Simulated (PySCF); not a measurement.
PySCF was given this input:
```python
from pyscf import gto, scf, dft

mol = gto.M(
    atom='''
Si    0.00085030    0.00527408    0.92381323
Cl    1.01602194    1.21319412   -0.38826774
Cl   -1.01672219   -1.21753748   -0.37251962
''',
    basis='6-31g*',
    verbose=4,
)

mf = dft.RKS(mol)
mf.xc = 'revpbe'
mf.kernel()
```

Problem. What does this run give for the nuclear repulsion energy, total energy, Mulliken (on the basis functions themselves) charges in atom order, dipole moment?

Solution. 
| Property | Value |
|---|---|
| nuclear repulsion energy | 171.0085 Eh |
| total energy | -1209.6646 Eh |
| Mulliken (on the basis functions themselves) charges in atom order | Si1 0.39, Cl2 -0.19, Cl3 -0.19 |
| dipole moment | 0.79 D |
